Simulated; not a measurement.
Compare A (`CC1(O)[SiH2]S1`) with its isomer B (`C=C(S)O[SiH3]`).

Gas-phase electronic energies from the program, PBE0-D4/def2-TZVP geometries. CCSD(T)/CBS adds triple-zeta CCSD(T) − MP2 to the extrapolated MP2 energy (def2 sets, frozen cores). Functionals use def2-TZVPP. B3LYP here is the variant with VWN-RPA as its local correlation; programs differ in this. Each species was taken in one conformer, which may not be the lowest.

A:

Z-matrix (Å, degrees):
```
C
C 1 1.501
H 1 1.093 2 109.2
H 1 1.093 2 110.2 3 -118.8
H 1 1.089 2 111.3 3 120.4
O 2 1.385 1 108.9 3 59.9
Si 2 1.861 1 122.4 3 -93.6
S 2 1.910 1 113.9 3 -171.1
H 6 0.962 2 109.5 1 177.0
H 7 1.482 2 121.5 1 1.9
H 7 1.483 2 117.7 1 148.2
```

B:

Z-matrix (Å, degrees):
```
Si
O 1 1.666
H 1 1.483 2 111.6
H 1 1.483 2 110.9 3 -123.3
H 1 1.480 2 103.5 3 117.8
C 2 1.350 1 126.1 3 74.7
S 6 1.771 2 117.1 1 -33.6
C 6 1.328 2 121.9 1 143.2
H 7 1.346 6 96.4 2 -53.3
H 8 1.080 6 120.5 2 175.2
H 8 1.083 6 120.0 2 -4.3
```

(1) Which isomer does CCSD(T)/CBS put lower? Give the gap. (An estimate is asked.)

(2) Give E(B) − E(A) in kcal/mol with HF/def2-TZVPP, CCSD(T)/def2-TZVPP, LDA (SPW92), ωB97M-V, r2SCAN-D4, B3LYP-D4, CCSD/def2-TZVPP. (An estimate is asked.)

(3) Does the order hold for the free energy at 298.15 K (harmonic terms from PBE0-D4)? (Best estimate.)

Largest T1 diagnostic: 0.013.

Results:

(1) The calculation gave: B, by 4.5 kcal/mol.

(2) The calculation gave: HF/def2-TZVPP -15.0, CCSD(T)/def2-TZVPP -6.0, LDA (SPW92) 1.4, ωB97M-V -5.0, r2SCAN-D4 -2.6, B3LYP-D4 -8.1, CCSD/def2-TZVPP -7.2. The order is the other way round with LDA (SPW92).

(3) The program gave: Yes: G(B) − G(A) = -8.7 kcal/mol, for one conformer each.

From BLYP to BHLYP (50 % exact exchange), in def2-TZVPP and without D4, E(B) − E(A) moves by −0.9 kcal/mol. Leaving LDA and LC-ωPBE aside and taking each functional with its dispersion term where it has one, the values, not all of them listed here, spread over 9.0 kcal/mol, from BHLYP-D4 to PBE-D4. LDA lies +1.8 kcal/mol from PBE without D4.

Wall times of runs on species here (11 atoms): PBE-D4/def2-TZVPP single point (2 runs), 2.4 to 3.3 s each; PBE0-D4/def2-TZVPP single point (2 runs), 2.7 to 4.2 s each; B3LYP-D4/def2-TZVPP single point (2 runs), 4.3 to 6.5 s each; B97M-V/def2-TZVPP single point (2 runs), 8 to 12 s each; PBE0-D4/def2-TZVP relaxation (2 runs), 32 to 59 s each; PBE0-D4/def2-TZVP vibrational analysis (2 runs), 2.3 to 3.3 min each. They ran on 4 threads of Arm Neoverse V1 or Arm Neoverse V2. The hosts were shared with other jobs. The program was a development build.
